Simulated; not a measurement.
The numbers below are computed, except where a source is named.
Pm XLIII, 19 electrons, occupied as [Ar] 3d1 (the NIST ground configuration).

Level of theory: scalar-relativistic Kohn-Sham, B86b exchange with PBE correlation, spin-polarised, spherical densities, finite nucleus; open shells are filled with parallel spins first (spin-orbit coupling, left out, can overturn this in heavy ions); Fermi nuclear charge, rms radius 4.962 fm (a radial shooting solver on a logarithmic mesh with Libxc functionals).

Energy parts (hartree):
total: -8528.8032
kinetic: 9185.6736
electron-nucleus: -18821.0886
Hartree: 1250.9272
exchange-correlation: -144.3154

Orbitals (lengths in bohr, moments of r in powers of bohr; r(max) is where P^2 peaks):
1s up: occ. 1; eigenvalue (hartree) -1745.430; <r^2> 0.0007316; r(max) 0.01479; <r> 0.02318; <r^4> 1.417e-06
1s down: occ. 1; eigenvalue (hartree) -1745.428; <r^2> 0.0007316; r(max) 0.01479; <r> 0.02318; <r^4> 1.416e-06
2s up: occ. 1; eigenvalue (hartree) -357.6742; <r^2> 0.01134; r(max) 0.08349; <r> 0.09811; <r^4> 0.0002190
2s down: occ. 1; eigenvalue (hartree) -357.4965; <r^2> 0.01133; r(max) 0.08347; <r> 0.09808; <r^4> 0.0002187
2p up: occ. 3; eigenvalue (hartree) -329.5062; <r^2> 0.009053; r(max) 0.06734; <r> 0.08625; <r^4> 0.0001602
2p down: occ. 3; eigenvalue (hartree) -329.3708; <r^2> 0.009045; r(max) 0.06732; <r> 0.08621; <r^4> 0.0001599
3s up: occ. 1; eigenvalue (hartree) -134.3867; <r^2> 0.06665; r(max) 0.2277; <r> 0.2420; <r^4> 0.006516
3s down: occ. 1; eigenvalue (hartree) -134.1961; <r^2> 0.06674; r(max) 0.2278; <r> 0.2421; <r^4> 0.006534
3p up: occ. 3; eigenvalue (hartree) -125.6790; <r^2> 0.06446; r(max) 0.2207; <r> 0.2363; <r^4> 0.006317
3p down: occ. 3; eigenvalue (hartree) -125.4798; <r^2> 0.06456; r(max) 0.2209; <r> 0.2365; <r^4> 0.006338
3d up: occ. 1; eigenvalue (hartree) -115.7937; <r^2> 0.05064; r(max) 0.1763; <r> 0.2093; <r^4> 0.004278
3d down: occ. 0; eigenvalue (hartree) -115.5367; <r^2> 0.05075; r(max) 0.1765; <r> 0.2095; <r^4> 0.004299
4s up: occ. 0; eigenvalue (hartree) -69.15651; <r^2> 0.2390; r(max) 0.4624; <r> 0.4611; <r^4> 0.07835
4s down: occ. 0; eigenvalue (hartree) -69.08819; <r^2> 0.2394; r(max) 0.4627; <r> 0.4615; <r^4> 0.07857
4p up: occ. 0; eigenvalue (hartree) -65.64012; <r^2> 0.2426; r(max) 0.4649; <r> 0.4629; <r^4> 0.08189
4p down: occ. 0; eigenvalue (hartree) -65.57033; <r^2> 0.2430; r(max) 0.4652; <r> 0.4633; <r^4> 0.08216

The highest occupied level is 3d up at -3150.9 eV. The electron density at the nucleus is 5.14e+05 e/bohr^3 (large components only). The density falls to 0.001 e/bohr^3 at r = 0.72 bohr.

Cost: the run behind this needed 0.13 s on one thread (processor not recorded).
